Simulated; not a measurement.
Cr(III)(chelate)3: PBE0-D4/def2-SVP single points on relaxed structures, gas phase. HOMO and LUMO are taken over both spins. Binding counts from free atoms in the multiplicity of their measured ground term, without zero-point energy. Names give formal oxidation states. The structures are stationary points that may keep the symmetry of their start.

```
                              species  atoms    state         geometry  HOMO (eV)  LUMO (eV)  gap (eV)  binding per atom (eV)  point group (within 0.1 Å)
                  Cr(OAc)3 (C6H9CrO6)     22  quartet  PBE-D4/def2-SVP      -8.25      -1.94      6.31                   4.71                          C3
fac-Cr(formylacetonate)3 (C12H15CrO6)     34  quartet  PBE-D4/def2-SVP      -6.40      -1.82      4.58                   4.83                          C3
        Cr(3-Clacac)3 (C15H18Cl3CrO6)     43  quartet  PBE-D4/def2-SVP      -6.25      -2.02      4.23                   4.69                           –
        mer-Cr(acnac)3 (C15H24CrN3O3)     46  quartet  PBE-D4/def2-SVP      -5.32      -1.19      4.13                   4.62                           –
            fac-Cr(maa)3 (C15H21CrO9)     46  quartet  PBE-D4/def2-SVP      -6.18      -1.31      4.87                   4.74                           –
```

The gap (eV) runs from 4.13 (mer-Cr(acnac)3) to 6.31 (Cr(OAc)3).

Timing: 12 of the runs behind this (inputs of 22 to 46 atoms) took 4.1 to 39 s of wall time each (median 21 s), on one NVIDIA H100 GPU, with 2 to 4 threads of AMD EPYC 7R13. Of these: PBE0-D4/def2-SVP single point (5 runs), 4.1 to 30 s each; PBE-D4/def2-SVP relaxation (5 runs), 20 to 39 s each. This isn't a like-for-like benchmark. The hosts and some GPUs were shared, so the times are rough. The program was a development build.
